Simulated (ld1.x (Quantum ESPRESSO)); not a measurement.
# Pseudopotential generation for Zn (Z = 30): ultrasoft, PW91, non-relativistic.

ld1.x (Quantum ESPRESSO) 7.5 input, shortened:

```
&input
   title='Zn', zed=30., rel=0, dft='PW91', iswitch=3,
   config='[Ar] 3d9 4s0 4p0 4f-2'
 /
 &inputp
   pseudotype=3, tm=.true., lloc=-1, rcloc=1.40,
   nlcc=.true., new_core_ps=.true., rcore=1.30,
   which_augfun='PSQ', rmatch_augfun_nc=.true.
 /
8
4S  1  0   0.00   0.00  1.60  1.95  0.0
4S  1  0   0.00   2.15  1.60  1.95  0.0
4P  2  1   0.00   0.00  1.75  2.20  0.0
4P  2  1   0.00  -1.45  1.75  2.20  0.0
3D  3  2   9.00   0.00  1.10  1.45  0.0
3D  3  2   0.00  -2.95  1.10  1.45  0.0
4F  4  3  -2.00   0.05  1.85  2.25  0.0
4F  4  3  -2.00   1.30  1.85  2.25  0.0
 &test
   configts(1)='3d9 4s0 4p0'
 /
```

All-electron outer shells of the reference configuration (PW91, non-relativistic, ld1.x):

```csv
shell,level (eV),outermost node (bohr),outermost maximum (bohr)
3p,-124.01,0.25,0.59
3d,-51.19,–,0.56
4s,-35.19,0.84,1.80
4p,-26.71,0.89,2.06
```

Results:

```json
{
  "Cutoffs needed": "50 Ry and 90 Ry (the cutoffs (Ry, on a coarse ladder) from which the occupation-weighted sum of valence levels, in a spherical-Bessel basis at the reference potential, stays within 10 and 1 mRy of its value at 400 Ry)",
  "Ghost test": "no extra level below or beside the all-electron valence levels (s, p, d, f tested) (spherical-Bessel basis up to 400 Ry, 20 bohr box)",
  "Largest excitation error": "-156 meV (all-electron minus pseudo) for 3d10 4s0 4p0, out of 7 test configurations",
  "Lowest eigenvalue of the overlap operator": "0.57 (p channel)",
  "Density cutoff estimated by the generator": "385 Ry"
}
```

Generation and tests took about 1.6 s on one core of a shared server CPU.
